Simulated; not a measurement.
Reactions of FGeH$_{3}$OSi, SMILES `[F][Ge][O][SiH3]`.

Program: an electronic-structure code. Geometries: PBE0-D4/def2-TZVP. ΔE: electronic, gas phase. CBS: MP2 limit from def2 TZ/QZ plus the TZ coupled-cluster correction, frozen cores. This one scheme is used for every species, atoms too. Double bonds are as drawn, so ΔE can hold a change between cis and trans. DFT in def2-TZVPP. B3LYP here is the variant with VWN-RPA as its local correlation; programs differ in this. Open shells (•) are unrestricted, without spin–orbit coupling. Spin–orbit coupling would lower the free atoms: a little for F, O, Si; clearly for Ge. def2 core potentials past Kr. Bonds to Ge, In are less sure, by a few kJ/mol each and by 10 to 20 or more in all where they break to atoms, as the def2 sets lack core-valence functions. Scalar relativity is left out up to krypton. One conformer a species, not always the lowest.

```
                                                                                     reaction  B2PLYP (kJ/mol)  B3LYP-D4 (kJ/mol)
                  `[F][Ge][O][SiH3]` + `C[Si](F)(F)Cl` → `F[Si](F)([SiH3])Cl` + `C[O][Ge][F]`              215                206
`[F][Ge][O][SiH3]` + `C[N](C)[In]([NH2])[Cl]` → `C[N](C)[Ge][F]` + `[NH2][In]([Cl])[O][SiH3]`              -15                -13
                                             `[F][Ge][O][SiH3]` + H₂ → `[SiH3][O][GeH]` + H–F              138                139
                                                `[F][Ge][O][SiH3]` → `[OH][Ge][F]` + `[SiH2]`              330                329
                                                     `[F][Ge][O][SiH3]` → `F[SiH]1[O][GeH2]1`               79                 90
                                       `[F][Ge][O][SiH3]` + CH₃OH → `C[O][Ge][F]` + `O[SiH3]`                7                  9
                            `[F][Ge][O][SiH3]` + `N/C=C\S` → `[NH2][Ge][F]` + `[SiH3]O/C=C\S`               67                 67
                                        `[F][Ge][O][SiH3]` + CH₄ → `[CH3][Ge][O][SiH3]` + H–F              164                164
                                              `[F][Ge][O][SiH3]` → F• + Ge• + 3 H• + O• + Si•             2387               2403
                                        `[F][Ge][O][SiH3]` + NH₃ → `[NH2][Ge][F]` + `O[SiH3]`               39                 42
```

**Question.** Give the CCSD(T)/CBS values in the same order. (An estimate is asked.)

**Answer.** Computed: 217, -14, 130, 332, 69, 9, 64, 148, 2428, 39 kJ/mol.

Largest T1 diagnostic: 0.015, for `C[O][Ge][F]`.

Wall times of runs on species here (2 to 14 atoms): PBE0-D4/def2-TZVPP single point (21 runs), 0.05 to 6.5 s each on 2 to 4 threads, plus one NVIDIA H100 GPU for one of the runs; B3LYP-D4/def2-TZVPP single point (21 runs), 0.1 to 10 s each on 2 to 4 threads, plus one NVIDIA H100 GPU for one of the runs; PBE0-D4/def2-TZVP relaxation (21 runs), 0.15 to 81 s each on 2 to 4 threads, plus one NVIDIA H100 GPU for one of the runs; CCSD(T)/def2-TZVPP single point (21 runs), 0.1 s to 6 min each on 2 to 4 threads, plus one NVIDIA H100 GPU for 2 of the runs; PBE0-D4/def2-TZVP vibrational analysis (19 runs), 0.15 s to 7.9 min each on 2 to 4 threads. They ran on various AMD EPYC, Arm Neoverse and Intel Xeon processors (where recorded). Some hosts and some GPUs were shared, so the times are rough. The program was a development build.
